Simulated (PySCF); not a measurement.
TiCp*I3, C10H15I3Ti (singlet state).
Structure used (PBE0-D3(BJ)/def2-SVP), in Å, numbered top down from 1:
```
atom  x, y, z in Å
Ti1   -0.004    0.106   -1.709
C2    -1.547   -2.227    0.389
C3    -0.700   -1.009    0.244
C4     0.725   -0.986    0.221
C5     1.604   -2.190    0.181
C6     1.145    0.375    0.321
C7     2.541    0.865    0.502
C8    -0.021    1.192    0.377
C9    -0.024    2.660    0.635
C10   -1.161    0.337    0.305
C11   -2.591    0.757    0.358
H12   -1.660   -2.460    1.461
H13   -1.100   -3.101   -0.103
H14   -2.550   -2.082   -0.033
H15    2.612   -1.941   -0.175
H16    1.196   -2.962   -0.487
H17    1.696   -2.631    1.188
H18    2.706    1.825   -0.007
H19    2.743    1.014    1.576
H20    3.279    0.152    0.112
H21    0.796    3.170    0.111
H22    0.099    2.843    1.716
H23   -0.963    3.129    0.315
H24   -2.717    1.798    0.036
H25   -2.981    0.666    1.386
H26   -3.216    0.129   -0.294
I27    2.302   -0.091   -2.887
I28   -0.942    2.301   -2.728
I29   -1.384   -1.682   -2.980
```

Mulliken charges (e) from the PBE0/pcSseg-1 (pcSseg-2 on Ti, def2-TZVP on I) density (PySCF), one withheld:

```csv
atom,bonded to,charge
Ti1,C3 C4 C6 C8 C10 I27 I28 I29,+0.7087
C2,C3 H12 H13 H14,-0.0663
C3,Ti1 C2 C4 C10,-0.3545
C4,Ti1 C3 C5 C6,-0.3146
C5,C4 H15 H16 H17,-0.0760
C6,Ti1 C4 C7 C8,-0.3415
C7,C6 H18 H19 H20,-0.0701
C8,Ti1 C6 C9 C10,?
C9,C8 H21 H22 H23,-0.0695
C10,Ti1 C3 C8 C11,-0.3174
C11,C10 H24 H25 H26,-0.0766
H12,C2,+0.1409
H13,C2,+0.1382
H14,C2,+0.1386
H15,C5,+0.1414
H16,C5,+0.1436
H17,C5,+0.1413
H18,C7,+0.1398
H19,C7,+0.1405
H20,C7,+0.1410
H21,C9,+0.1393
H22,C9,+0.1407
H23,C9,+0.1408
H24,C11,+0.1414
H25,C11,+0.1415
H26,C11,+0.1436
I27,Ti1,-0.2663
I28,Ti1,-0.2662
I29,Ti1,-0.2667
```

(1) What is the charge on C8?

(2) Add each hydrogen's charge to the atom that carries it.

(3) Across which bond do the charges differ most?

(4) Take the bonds between elements whose Pauling electronegativities differ by more than 0.25. In how many does the more electronegative atom carry the lower charge?

(5) How much positive and how much negative charge does this set hold in all?

Results:

(1) The charges add up to the total charge, 0. The others sum to +0.3356, which leaves -0.3356 e for C8 (carbon bonded to 3 C and Ti); the computed value is -0.3357, the difference coming from rounding.

(2) C2 +0.3514, C5 +0.3503, C7 +0.3512, C9 +0.3513, C11 +0.3499. Atoms without hydrogen keep their charges.

(3) Ti1–C3: +0.7087 on Ti1 against -0.3545 on C3, a difference of 1.0632 e. The lower charge is on the more electronegative element of the two (Pauling values: C 2.55, Ti 1.54).

(4) In 23 of 23.

(5) +2.8213 e on 16 atoms and -2.8214 e on 13.

The Mulliken scheme counts on each atom the diagonal of the density matrix times the overlap matrix over that atom's basis functions. Geometry: PBE0-D3(BJ)/def2-SVP; no solvent, vibrations or thermal averaging. Atoms past krypton carry effective core potentials; spin–orbit coupling is left out.

The PySCF run behind this (29 atoms in its input) needed 2.7 min of wall time on 2 threads of AMD EPYC 9R45, with a peak memory of 4.7 GiB. The host was shared with other jobs, which can slow a run.
